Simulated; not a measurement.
Two isomers of C4H4F6O: A = `FC(F)C(F)COC(F)(F)F`, B = `FCC(F)C(F)(F)OC(F)F`.

Isolated molecules relaxed with PBE0-D4/def2-TZVP; ΔE leaves out vibrations. CCSD(T)/CBS adds triple-zeta CCSD(T) − MP2 to the extrapolated MP2 energy (def2 sets, frozen cores). Functionals use def2-TZVPP. B3LYP here is the variant with VWN-RPA as its local correlation; programs differ in this. One conformer a species, not always the lowest.

A:

```xyz
15

F     1.618    2.063   -0.739
C     2.057    0.784   -0.711
F     2.702    0.594    0.465
C     0.893   -0.186   -0.799
F     0.416   -0.150   -2.089
C    -0.203    0.154    0.174
O    -1.070   -0.975    0.230
C    -2.183   -0.816    0.958
F    -2.970    0.159    0.488
F    -2.859   -1.950    0.931
F    -1.917   -0.511    2.236
H     2.763    0.643   -1.534
H     1.271   -1.194   -0.603
H     0.227    0.348    1.161
H    -0.744    1.037   -0.170
```

B:

Z-matrix (Å, degrees):
```
C
C 1 1.507
F 1 1.374 2 109.0
H 1 1.092 2 110.3 3 -119.4
H 1 1.093 2 110.1 3 119.3
C 2 1.528 1 112.3 3 -166.3
F 2 1.376 1 110.3 3 73.3
H 2 1.094 1 110.3 3 -46.1
O 6 1.374 2 115.5 1 -52.7
F 6 1.337 2 108.6 1 65.5
F 6 1.347 2 109.1 1 -177.2
C 9 1.379 6 119.0 2 -70.6
F 12 1.334 9 107.0 6 -138.7
F 12 1.344 9 109.0 6 105.4
H 12 1.090 9 113.3 6 -16.9
```

Task: Which isomer does CCSD(T)/CBS put lower? Give the gap. (An estimate is asked.)

Result: the program gave: A, by 24.7 kJ/mol.

Task: Give E(B) − E(A) in kJ/mol with B3LYP-D4, MP2/def2-TZVPP, B3LYP, HF/def2-TZVPP, BLYP-D4, LDA (SPW92), r2SCAN-D4. (Best estimate.)

Result: the program gave: B3LYP-D4 21.7, MP2/def2-TZVPP 26.3, B3LYP 26.5, HF/def2-TZVPP 33.3, BLYP-D4 18.4, LDA (SPW92) 23.0, r2SCAN-D4 24.3. None reverses the order clearly.

Task: Does the order hold for the free energy at 298.15 K (harmonic terms from PBE0-D4)? (Estimate.)

Result: Computed: Yes: G(B) − G(A) = +27.3 kJ/mol, for one conformer each. Modes under 60 cm⁻¹, often nearly free rotors, make the harmonic entropy too high.

Largest T1 diagnostic: 0.012.

From BLYP to BHLYP (50 % exact exchange), in def2-TZVPP and without D4, E(B) − E(A) moves by +3.8 kJ/mol. The D4 term adds −4.8 kJ/mol with B3LYP and −2.8 kJ/mol with PBE0; it sums over pairs of atoms, weighted by their polarisabilities, and B3LYP, whose exchange is more repulsive, gets the larger term.

Wall times of runs on species here (15 atoms): PBE0-D4/def2-TZVPP single point (2 runs), 4.4 to 12 s each; r2SCAN-D4/def2-TZVPP single point (2 runs), 4.1 to 13 s each; BLYP-D4/def2-TZVPP single point (2 runs), 3.3 to 14 s each; PBE0-D4/def2-TZVP relaxation (2 runs), 14 to 36 s each; CCSD(T)/def2-TZVPP single point (2 runs), 42 to 44 s each; PBE0-D4/def2-TZVP vibrational analysis (2 runs), 1.9 to 3.7 min each. They ran on one NVIDIA H100 GPU, with 4 to 5 threads of AMD EPYC 7R13. The hosts and some GPUs were shared, and the program was a development build.
